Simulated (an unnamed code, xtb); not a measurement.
**Relaxing a trial structure of CH6FNSn**

The starting geometry of this gas-phase singlet was built from a drawn formula by distance geometry and a force field; its bonds are those of `[CH2-][NH2+][SnH2][F]`.

```yaml
atoms:
  - { symbol: C, position_ang: [1.6466, 0.2663, 0.0391] }
  - { symbol: F, position_ang: [2.1227, -2.9909, 1.3994] }
  - { symbol: N, position_ang: [0.3922, -0.5227, 0.1331] }
  - { symbol: Sn, position_ang: [0.9060, -2.5090, -0.0446] }
  - { symbol: H, position_ang: [1.3888, 1.3619, 0.0385] }
  - { symbol: H, position_ang: [2.2989, 0.1191, 0.9195] }
  - { symbol: H, position_ang: [-0.2265, -0.2898, -0.6360] }
  - { symbol: H, position_ang: [-0.0298, -0.3717, 1.0319] }
  - { symbol: H, position_ang: [-0.5288, -3.4830, 0.0304] }
  - { symbol: H, position_ang: [1.7223, -2.7582, -1.5576] }
```

Predict what it relaxes into with r2SCAN-D4/def2-SVP.

It rearranges to `N[CH2][SnH2][F]`. Contacts that open: N3–Sn4 (2.06 → 2.97 Å). Contacts that close: C1–Sn4 (2.87 → 2.17 Å).

The energy falls by 3.05 eV over 25 steps:

| step | E − E(last) (eV) |
| --- | --- |
| 1 | 3.053 |
| 4 | 1.868 |
| 6 | 0.847 |
| 9 | 0.041 |
| 12 | 0.008 |
| 14 | 0.007 |
| 17 | 0.004 |
| 20 | 0.001 |
| 22 | 0.000 |
| 25 | 0.000 |

Final geometry (Å):

```xyz
10

C     1.2051   -0.3102    0.1476
F     2.2099   -3.1707    1.3505
N    -0.1042   -0.0940    0.7387
Sn    1.4348   -2.4254   -0.2784
H     1.4602    0.2970   -0.7469
H     1.9859   -0.1166    0.9019
H    -0.8351   -0.1248    0.0290
H    -0.1611    0.8286    1.1713
H    -0.0758   -3.2193   -0.4609
H     2.5729   -2.8428   -1.4990
```

From the same start GFN2-xTB ends elsewhere, differing in C1–Sn4 (3.47 against 2.17 Å here), C1–H10 (1.09 against 3.32 Å here), N3–Sn4 (2.49 against 2.97 Å here), Sn4–H10 (3.71 against 1.72 Å here).

No frequencies were run, so the end isn't proven a minimum. Atoms past krypton carry core potentials, without spin–orbit terms. Run with the unnamed code, 50 s on 2 threads of Arm Neoverse V2, with other jobs on the host.
